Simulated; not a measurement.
# Cost against result

Saddle point of CH₉ClSi₂, closed shell (CH₅ClSi ([CH3][SiH2][Cl]) + SiH₄ → CH₈Si₂ ([CH3][SiH2][SiH3]) + HCl; bonds formed: Si1–Si7, Cl2–H6; bonds broken: Si1–Cl2, H6–Si7), PBE0-D4/def2-TZVP structure:

```
atom    x (Å)    y (Å)    z (Å)
 Si1   0.1528  -0.7323  -0.3653
 Cl2   2.2597   0.1562   0.9898
  H3   1.1626  -1.3951  -1.2087
  H4  -1.0650  -0.5940  -1.2487
  C5  -0.4537  -1.4682   1.2228
  H6   0.9349   0.7483   0.0000
 Si7  -0.1750   1.7550  -0.8831
  H8  -1.2581  -2.1781   1.0112
  H9  -0.8480  -0.6826   1.8710
 H10   0.3642  -1.9582   1.7489
 H11  -1.5382   1.8349  -0.3104
 H12  -0.1789   1.5899  -2.3539
 H13   0.6428   2.9238  -0.4737
```

Barriers are electronic and count from the start structure reached by relaxing down the imaginary mode.

Basis: as named in each row; cores frozen in the correlated methods. B3LYP uses VWN-RPA correlation. Extrapolation: Hartree–Fock as exp(−7.88 √X), correlation as X^−2.97.

Times are rough, for one single point on 8 threads of a shared host (Intel Xeon Platinum 8375C).

The estimate by CCSD(T) at an estimated basis limit (MP2 extrapolated from triple and quadruple zeta, plus CCSD(T) − MP2 in triple zeta) is 252.0 kJ/mol.

```tsv
method	basis	time (s)	barrier (kJ/mol)	method less estimate
HF	STO-3G	under 1	484.3	232.2
PBE-D4	STO-3G	under 1	313.0	61.0
SPW92	def2-SVP	under 1	185.0	-67.0
B3LYP-D4	6-31G	under 1	235.9	-16.1
PBE-D4	def2-SVP	under 1	210.7	-41.3
PBE0-D4	def2-SVP	under 1	234.8	-17.3
SPW92	def2-TZVPP	under 1	175.9	-76.1
PBE-D4	def2-TZVPP	1	202.3	-49.7
BLYP-D4	def2-TZVPP	1	225.2	-26.8
BHLYP-D4	def2-TZVPP	2	268.5	16.5
CCSD(T)	def2-SVP	2	290.7	38.6
B3LYP-D4	def2-TZVPP	2	242.6	-9.4
PBE0-D4	def2-TZVPP	2	225.4	-26.6
CAM-B3LYP-D4	def2-TZVPP	2	257.8	5.8
r2SCAN-D4	def2-TZVPP	2	224.0	-28.0
wB97M-V	def2-SVP	2	263.2	11.1
r2SCAN0-D4	def2-TZVPP	2	239.1	-12.9
RPA on PBE	def2-TZVPP	2	262.5	10.5
B2PLYP	def2-TZVPP	3	256.7	4.6
PBE-QIDH	def2-TZVPP	3	248.3	-3.8
wB97X-V	def2-TZVPP	4	257.6	5.6
B97M-V	def2-TZVPP	4	241.2	-10.8
wB97M-V	def2-TZVPP	4	252.9	0.9
MP2	def2-QZVPP	11	253.7	1.6
CCSD(T)	def2-TZVPP	44	260.5	8.5
```

All methods are single points on the PBE0-D4 structures.

T1 diagnostic: at most 0.013.

Labels in which every atom is bracketed show which atoms are joined, not bond orders.
